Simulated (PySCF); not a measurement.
The dipole of `CC#[N]->[In]([Cl])([Cl])[Cl]` (In(NCMe)Cl3) from its density and from atomic charges.

Coordinates (PBE0-D3(BJ)/def2-SVP, Å) and charges (e) from the PBE0/pcSseg-1 (def2-TZVP on In) density (PySCF):

```csv
atom,x,y,z,Mulliken,ESP-fitted
In1,0.191,0.042,-2.545,+0.9327,+0.6638
N2,0.084,0.014,-0.230,-0.4538,-0.4327
C3,-0.013,-0.016,0.917,+0.2235,+0.5774
C4,-0.142,-0.056,2.355,-0.2066,-0.6181
H5,-1.206,-0.119,2.626,+0.1960,+0.2334
H6,0.289,0.856,2.791,+0.1954,+0.2340
H7,0.386,-0.936,2.749,+0.1956,+0.2340
Cl8,2.516,0.065,-2.823,-0.3588,-0.2927
Cl9,-0.999,2.021,-2.913,-0.3614,-0.2993
Cl10,-0.981,-1.947,-2.921,-0.3625,-0.2999
```

Question: What dipole does each set of charges give (1 e·Å = 4.803 D), and what does the density give?

Answer: The full density gives (-0.47, -0.18, 9.40) D, 9.41 D in size; dipole vectors point from the negative to the positive end.

```json
{"scheme": "Mulliken", "μx": "-0.60", "μy": "-0.22", "μz": "10.43", "size (D)": "10.45", "share of the full size (%)": "111", "angle to the full dipole (°)": "0"}
{"scheme": "ESP-fitted", "μx": "-0.46", "μy": "-0.19", "μz": "9.45", "size (D)": "9.46", "share of the full size (%)": "101", "angle to the full dipole (°)": "0"}
```

Question: Which set comes closest?

Answer: Length of the difference vector: ESP-fitted 0.06 D, Mulliken 1.04 D. Closest: ESP-fitted. ESP charges are fitted to the potential around the molecule, whose slowest-falling term is the dipole's. 

Question: With the origin at the mean of the coordinates, (0.012, -0.008, 0.000) Å, which are the largest single terms, by size, of the Mulliken dipole along the direction of the full one?

Answer: In1 -11.43, Cl8 +5.08, Cl9 +5.03, Cl10 +4.93, H6 +2.59 D; all 10 atoms together +10.45 D. The single terms depend on the origin, their sum doesn't.

Question: Give the size of the full dipole in other units.

Answer: 9.41 D = 3.702 au = 1.959 e·Å = 31.39 × 10⁻³⁰ C·m.

Geometry: PBE0-D3(BJ)/def2-SVP; no solvent, vibrations or thermal averaging. Atoms past krypton carry effective core potentials; spin–orbit coupling is left out.

Time and hardware: the PBE0/pcSseg-1 In:def2-TZVP NMR shielding run behind this (10 atoms in its input) took 36 s (wall time) on one thread of Arm Neoverse V1, with a peak memory of 1.1 GiB. The host was shared with other jobs, which can slow a run.
